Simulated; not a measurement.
All-electron atom: No II in [Rn] 5f14 7s0.5 6f0.5 (fractional occupations, a model configuration). Method: scalar-relativistic Kohn-Sham, PBE, spin-polarised, spherical densities, point nucleus; open shells are filled with parallel spins first (spin-orbit coupling, left out, can overturn this in heavy ions); computed with a radial shooting solver on a logarithmic mesh with Libxc functionals.

Local quantities along the radius. ELF = 1/(1 + alpha^2) is the electron localisation function; alpha = (tau - tau_W)/tau_unif compares the Pauli kinetic energy density with that of the uniform gas (summed over spins); 4 pi r^2 rho is in e/bohr; -r V(r) is the screened charge that the Kohn-Sham potential of spin up presents (atomic units). tau is taken from the large components.

| r (bohr) | ELF | alpha | 4 pi r^2 rho | -r V(r) |
|---|---|---|---|---|
| 0.001688 | 0.999 | 0.02833 | 69.09 | 100.7 |
| 0.0024 | 0.998 | 0.04081 | 94.97 | 100.2 |
| 0.003413 | 0.996 | 0.06524 | 122.6 | 99.38 |
| 0.004852 | 0.986 | 0.1195 | 145.1 | 98.32 |
| 0.0069 | 0.938 | 0.2573 | 153.4 | 96.88 |
| 0.009733 | 0.727 | 0.6134 | 144.5 | 95.01 |
| 0.01384 | 0.383 | 1.269 | 132.1 | 92.46 |
| 0.01968 | 0.394 | 1.240 | 146.0 | 89.17 |
| 0.02798 | 0.680 | 0.6858 | 189.8 | 84.98 |
| 0.03978 | 0.721 | 0.6213 | 204.6 | 79.68 |
| 0.05657 | 0.404 | 1.215 | 169.2 | 73.16 |
| 0.08044 | 0.487 | 1.027 | 181.0 | 65.50 |
| 0.1144 | 0.693 | 0.6656 | 197.8 | 56.77 |
| 0.1626 | 0.342 | 1.389 | 136.8 | 47.18 |
| 0.2312 | 0.619 | 0.7838 | 150.9 | 37.45 |
| 0.3288 | 0.604 | 0.8091 | 110.3 | 28.18 |
| 0.4675 | 0.325 | 1.441 | 56.04 | 20.04 |
| 0.6648 | 0.639 | 0.7513 | 52.21 | 13.18 |
| 0.9453 | 0.471 | 1.061 | 29.94 | 7.885 |
| 1.344 | 0.506 | 0.9878 | 15.00 | 4.656 |
| 1.911 | 0.398 | 1.230 | 5.249 | 2.969 |
| 2.696 | 0.108 | 2.873 | 1.101 | 2.194 |
| 3.833 | 0.062 | 3.903 | 0.2067 | 1.827 |
| 5.451 | 0.004 | 15.59 | 0.05321 | 1.669 |
| 7.75 | 0.006 | 13.01 | 0.05629 | 1.592 |
| 11.02 | 0.010 | 9.823 | 0.05601 | 1.574 |
| 15.67 | 0.002 | 20.54 | 0.01302 | 1.419 |
| 22.28 | 0.000 | 140.7 | 0.0005103 | 1.212 |

On this mesh the ELF has minima near r = 0.017, 0.067, 0.16, 0.47 bohr, which separate the shells, and maxima near 0.033 (0.75), 0.11 (0.69), 0.28 (0.71), 0.66 (0.64), 1.3 (0.51).

Run time: the calculation behind this took 0.67 s of wall time on one thread (processor not recorded).
